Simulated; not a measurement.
CH5Si, doublet, at a GFN2-xTB geometry.

Here is a job for the program.
Input:
```yaml
crystal:
  periodic: [false, false, false]
  atoms:
    - {symbol: C, position_ang: [1.25953929, -0.13870737, 0.00334369]}
    - {symbol: Si, position_ang: [-0.57253761, 0.06509637, -0.00259843]}
    - {symbol: H, position_ang: [1.94386158, 0.69052936, -0.02310633]}
    - {symbol: H, position_ang: [1.73056295, -1.10560439, 0.04418013]}
    - {symbol: H, position_ang: [-1.14505061, -0.39688324, 1.27089011]}
    - {symbol: H, position_ang: [-0.90406222, 1.47637530, -0.20062515]}
    - {symbol: H, position_ang: [-1.16702079, -0.74352206, -1.07502292]}
basis:
  gaussian:
    orbitals: def2-TZVP
hamiltonian:
  xc: b3lyp5
magnetization: {spin_polarized: true, initial_magnetization: 1}
```

Task: Give the number of basis functions at the level B3LYP5/def2-TZVP.

Result: 98

Task: Predict the <S^2> from B3LYP5/def2-TZVP.

Result: 0.754

Task: What total energy does B3LYP5/def2-TZVP give?

Result: -330.495717 Ha
